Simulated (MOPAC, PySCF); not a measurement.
Constitutional and geometric isomers with formula H4B2Si. Isolated molecules, 0 K electronic values unless said otherwise. One relaxed conformer stands for each flexible species; it need not be the lowest. Strings in code marks are SMILES.

Quantity: vertical ionisation energy (energy after one electron is removed minus that of the parent at the parent's geometry), in eV.

Level 1: B3LYP/6-31G* // B3LYP-D3(BJ)/def2-TZVP (PySCF)
Level 2: PBE/6-31G* // B3LYP-D3(BJ)/def2-TZVP (PySCF)
Level 3: minus the HOMO energy of HF/STO-3G // B3LYP-D3(BJ)/def2-TZVP (PySCF)
Level 4: minus the HOMO energy of PM7 // B3LYP-D3(BJ)/def2-TZVP (MOPAC)

```json
[
 {"species": "`[H]/B=[SiH]\\B`", "level 1": "8.19", "level 2": "8.30", "level 3": "4.42", "level 4": "8.19"},
 {"species": "`B1B[SiH2]1`", "level 1": "8.95", "level 2": "9.05", "level 3": "5.66", "level 4": "9.00"},
 {"species": "`BB=[SiH2]`", "level 1": "8.19", "level 2": "8.26", "level 3": "4.71", "level 4": "8.59"}
]
```
